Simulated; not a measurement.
The numbers below are computed, except where a source is named.
Species: Al. Configuration: [Ne] 3s1 3p1 3d1 (not the ground configuration). Level of theory: scalar-relativistic Kohn-Sham, LDA (Slater exchange, Perdew-Wang correlation), spin-polarised, spherical densities, finite nucleus; open shells are filled with parallel spins first; Fermi nuclear charge, rms radius 3.061 fm (a radial shooting solver on a logarithmic mesh with Libxc functionals).

Unscreened Slater integrals over Kohn-Sham orbitals (cm^-1). They are taken over the spin-up orbitals.

| integral | value |
|---|---|
| F0(3d,3d) | 29533 |
| F2(3d,3d) | 13597 |
| F4(3d,3d) | 8450.5 |
| F0(3d,3p) | 39002 |
| F2(3d,3p) | 13954 |
| G1(3d,3p) | 15269 |
| G3(3d,3p) | 8803.9 |
| F0(3d,3s) | 40252 |
| G2(3d,3s) | 8548.8 |
| F0(3d,2p) | 42095 |
| F2(3d,2p) | 1856.0 |
| G1(3d,2p) | 546.26 |
| G3(3d,2p) | 301.64 |
| F0(3p,3p) | 67904 |
| F2(3p,3p) | 34272 |
| F0(3p,3s) | 74580 |
| G1(3p,3s) | 48023 |
| F0(3p,2p) | 93047 |
| F2(3p,2p) | 13076 |
| G0(3p,2p) | 5448.1 |
| G2(3p,2p) | 5147.9 |
| F0(3s,3s) | 83772 |
| F0(3s,2p) | 111650 |
| G1(3s,2p) | 7561.0 |
| F0(2p,2p) | 335430 |
| F2(2p,2p) | 152490 |

Derived for the open shells (J is the average intra-shell exchange parameter used in DFT+U). 3p: J = F2/5 = 6854 cm^-1. 3d: Racah B = F2/49 - 5 F4/441 = 181.7 cm^-1, C = 35 F4/441 = 670.7 cm^-1, C/B = 3.69, F4/F2 = 0.621, J = (F2 + F4)/14 = 1575 cm^-1.

Run time: the run behind this took 0.15 s on one thread (processor not recorded).
